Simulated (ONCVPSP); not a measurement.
**Pseudopotential generation for S (Z = 16): ONCV, PBEsol, scalar-relativistic.**

ONCVPSP 4.0.1 input, shortened (lines: element, Z, core and valence counts, functional; n l f; lmax; l rc ep ncon nbas qcut; lloc lpopt rc5 dvloc0; l nproj debl; icmod fcfact rcfact), PBEsol, scalar-relativistic:

```
  S 16.00    3    2  -116133      upf
    1    0    2.00
    2    0    2.00
    2    1    6.00
    3    0    1.00
    3    1    5.00
    1
    0    1.05    0.00    4    7    6.30
    1    1.45    0.00    3    7    5.50
    4    5    0.75    0.00
    0    3    3.00
    1    2    3.70
    3    2.00    1.65
```

All-electron outer shells of the reference configuration (PBEsol, scalar-relativistic, ld1.x):

```
shell  level (eV)  outermost node (bohr)  outermost maximum (bohr)
   2s     -212.68                   0.13                      0.39
   2p     -157.74                      –                      0.33
   3s      -17.87                   0.60                      1.40
   3p       -7.53                   0.58                      1.59
```

Problem. Does the generator finish with these settings?

Solution. No. ONCVPSP 4.0.1 stopped with "optimize: ERROR ps0norm > uunorm, code will stop": the continuity conditions at rc already need more norm inside rc than the all-electron wave has, so norm conservation cannot be met. It happened in the s channel.

Run time: the ONCVPSP run behind this lasted 0.2 s of wall time on one thread (processor not recorded).
